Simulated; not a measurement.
Computed with an electronic-structure code on PBE0-D4/def2-TZVP structures; ΔE is electronic, products minus reactants. CBS: MP2 limit from def2 TZ/QZ plus the TZ coupled-cluster correction, frozen cores. Functionals use def2-TZVPP. B3LYP here is the variant with VWN-RPA as its local correlation; programs differ in this. Scalar relativity is left out up to krypton. One conformer a species, not always the lowest.

`N[CH2][ZnH]` + `NCC1CO1` → `[ZnH][CH2]C1CO1` + `NCN`  (formal exchange of groups at a Zn–C bond)

Question: Is it downhill or uphill in electronic energy at CCSD(T)/CBS, and by how much? (Estimate.)

Answer: Computed: Downhill: ΔE = -47.8 kJ/mol.

Question: What do these levels give: PBE-D4, PBE0, B3LYP, HF/def2-TZVPP, HF/def2-QZVPP, MP2/CBS(def2)? (An estimate is asked.)

Answer: The calculation gave: PBE-D4 -44.8, PBE0 -44.6, B3LYP -41.2, HF/def2-TZVPP -43.5, HF/def2-QZVPP -42.8, MP2/CBS(def2) -49.3 kJ/mol.

Largest T1 diagnostic among the species: 0.014.

In def2-TZVPP, CCSD(T) changes the Hartree–Fock value by −6.0 kJ/mol (the triples alone add −1.7 kJ/mol) and MP2 changes it by −7.4 kJ/mol. The D4 term adds −3.1 kJ/mol with B3LYP and −1.4 kJ/mol with PBE0; it sums over pairs of atoms, weighted by their polarisabilities, and B3LYP, whose exchange is more repulsive, gets the larger term.

Wall-clock times of runs on species here (8 to 12 atoms): PBE0-D4/def2-TZVPP single point (4 runs), 0.95 to 3.3 s each on 2 to 4 threads, plus one NVIDIA H100 GPU for one of the runs; PBE0-D4/def2-TZVP vibrational analysis (2 runs), 65 s to 1.8 min each on 2 threads. They ran on various AMD EPYC and Arm Neoverse processors. The hosts and some GPUs were shared with other jobs. The program was a development build.
